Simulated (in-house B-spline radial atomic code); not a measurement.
A calculation on the magnesium ion Mg⁶⁺: its settings, and results tabulated from the run. Method: non-relativistic AM05, spin-polarised, spherical fractional occupations, point nucleus. Calculated with a B-spline radial code for spherical atoms.

Command:
```bash
python run_scf.py task.json out
```
Settings:
```
Z                12
configuration    [He] 2s2 2p2
hamiltonian      nr
method           am05
spin_polarised   True
```

Output (hartree, bohr):
```
 radial grid: 38 intervals, B-splines of order 8, outer radius 5.9701 bohr

 iter        energy (Eh)    residual
    1        -177.655193    3.80e-01
    2        -179.348732    8.06e-02
    3        -179.389109    3.40e-02
    4        -179.396302    1.45e-02
    5        -179.397782    2.05e-03
    6        -179.397825    3.51e-05
    7        -179.397825    4.15e-07
    8        -179.397825    1.90e-08

 total energy                      -179.39783
 kinetic                             179.0939
 electron-nucleus                   -391.7946
 Hartree                              44.4249
 exchange-correlation                -11.1220

 orbital      occ     eigenvalue          <r>       <r^2>       <1/r>       r_max
 1s up      1.000       -53.2766     0.131025    0.023096     11.5661     0.08562
 1s down    1.000       -53.1301     0.130588   0.0229282     11.5945     0.08551
 2s up      1.000        -8.5732      0.60646    0.432516     2.42129       0.508
 2s down    1.000        -8.2684     0.615528    0.445913     2.37454      0.5132
 2p up      2.000        -7.5699     0.544778     0.36265     2.34657      0.4209
```

Timing: the run behind this took 0.04 s on one thread (processor not recorded).
